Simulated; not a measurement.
```xyz
11

C     0.705   -1.278   -1.693
S    -1.095   -1.472   -1.734
Si   -1.939   -0.297   -0.158
O    -0.590    0.369    0.530
Si   -0.168    1.379    1.760
H     0.993   -0.597   -0.894
H     1.034   -0.883   -2.653
H     1.158   -2.255   -1.529
H     0.709    0.639    2.701
H    -1.378    1.860    2.476
H     0.570    2.534    1.193
```

Total charge 0; spin multiplicity 1.

**Question.** List the ωB97M-V/def2-TZVPP orbital energies in eV (the Gaussian-basis code of the program). (An estimate is asked.)

**Answer.** Computed: Occupied: -2426.54, -1807.91, -1807.71, -526.53, -282.14, -220.53, -163.64, -163.52, -163.50, -148.77, -148.71, -102.94, -102.87, -102.86, -102.80, -102.80, -102.79, -30.95, -24.43, -20.67, -18.95, -16.09, -15.16, -14.60, -14.09, -13.85, -13.53, -11.79, -11.71, -11.10, -9.47, -8.77. Lowest empty: 0.32, 1.28, 2.51, 2.71, 3.04, 3.18, 3.48, 3.78.

Wall-clock times of runs on this molecule (11 atoms): B97M-V/def2-TZVPP single point, 6 s; wB97M-V/def2-TZVPP single point, 8.5 s. They ran on 4 threads of Intel Xeon Platinum 8488C. The hosts were shared, and the program was a development build.
